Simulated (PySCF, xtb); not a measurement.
Si(H)(Cl)(Me)2 (C2H7ClSi), SMILES C[SiH](C)Cl.

Harmonic wavenumbers (cm⁻¹) from GFN2-xTB run with xtb at its own minimum, in rising order: 104, 116, 160, 167, 212, 463, 622, 629, 706, 759, 806, 838, 844, 852, 1376, 1378, 1477, 1481, 1481, 1485, 2224, 3030, 3034, 3040, 3042, 3048, 3051.

Problem. What does B3LYP-D3(BJ)/def2-SVP run with PySCF 2.14.0 give at its own minimum? (The exact figures need the calculation; the answer reports its results.)

Solution. 158, 170, 190, 194, 241, 503, 624, 663, 700, 730, 779, 861, 903, 913, 1271, 1276, 1425, 1429, 1432, 1441, 2227, 3029, 3030, 3119, 3120, 3132, 3132. Paired by order, the mean absolute difference is 45 cm⁻¹ and the zero-point energies are 52.1 and 52.5 kcal/mol.
